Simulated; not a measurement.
The thorium ion Th2+, configuration [Rn] 5f1 6d1.

Calculated with a radial shooting solver on a logarithmic mesh with Libxc functionals: Dirac Kohn-Sham, PBE, spin-unpolarised, spherical densities, point nucleus; open shells fill j = l - 1/2 first.

Energy parts (eV):
total: -722077.89
kinetic: 875887.44
electron-nucleus: -1854911.37
Hartree: 269448.66
exchange-correlation: -12502.62

Orbitals (lengths in bohr, moments of r in powers of bohr; <r^-3> diverges for s and p1/2; r(max) is where P^2 peaks):
orbital  occ.  eigenvalue (eV)      <r^2>  <r^-3>    r(max)      <r>
1s1/2       2        -109825.5  0.0002780       -  0.008434  0.01409
2s1/2       2        -20348.66   0.004113       -   0.05016  0.05841
2p1/2       2        -19602.94   0.002849       -   0.03601  0.04745
2p3/2       4        -16167.98   0.004017   32620   0.04469  0.05741
3s1/2       2        -5104.459    0.02660       -    0.1414   0.1520
3p1/2       2        -4766.868    0.02397       -    0.1311   0.1430
3p3/2       4        -3980.077    0.03013    8014    0.1484   0.1610
3d3/2       4        -3443.245    0.02268    1422    0.1144   0.1390
3d5/2       6        -3281.894    0.02432    1108    0.1190   0.1443
4s1/2       2        -1289.070     0.1241       -    0.3154   0.3314
4p1/2       2        -1138.230     0.1243       -    0.3116   0.3303
4p3/2       4        -935.4802     0.1525    2085    0.3455   0.3663
4d3/2       4        -694.5637     0.1530   345.1    0.3338   0.3643
4d5/2       6        -657.0875     0.1621   261.9    0.3436   0.3753
4f5/2       6        -341.0981     0.1589   63.46    0.2943   0.3677
4f7/2       8        -331.5461     0.1636   59.55    0.2986   0.3732
5s1/2       2        -289.9662     0.5452       -    0.6609   0.6983
5p1/2       2        -232.6703     0.5975       -    0.6822   0.7294
5p3/2       4        -186.3356     0.7344   474.5    0.7541   0.8089
5d3/2       4        -102.8525     0.9558   63.52    0.8226   0.9169
5d5/2       6         -96.0764      1.017   47.55    0.8467   0.9459
5f5/2       1         -13.7179      3.365   4.230     1.164    1.644
5f7/2       0         -13.1229      3.576   3.841     1.189    1.693
6s1/2       2         -55.4917      2.697       -     1.424    1.554
6p1/2       2         -39.3492      3.407       -     1.563    1.742
6p3/2       4         -31.8520      4.338   74.40     1.755    1.966
6d3/2       1         -13.9747      9.114   5.638     2.363    2.825
6d5/2       0         -13.3824      9.788   4.148     2.451    2.928

The highest occupied level is 5f5/2 at -13.718 eV. For comparison, the ionisation energy in NIST's Atomic Spectra Database is 18.32 eV (semi-empirical). In exact Kohn-Sham theory the highest level is minus the ionisation energy, but local and semilocal functionals leave it too shallow, through self-interaction and a potential that decays too fast; potentials with the right tail come closer.

Beside tabulated values, note that spin-unpolarised runs miss the spin-polarisation part of the exchange energy of open shells.

Run time: the calculation behind this needed 0.24 s of wall time on one thread (processor not recorded).
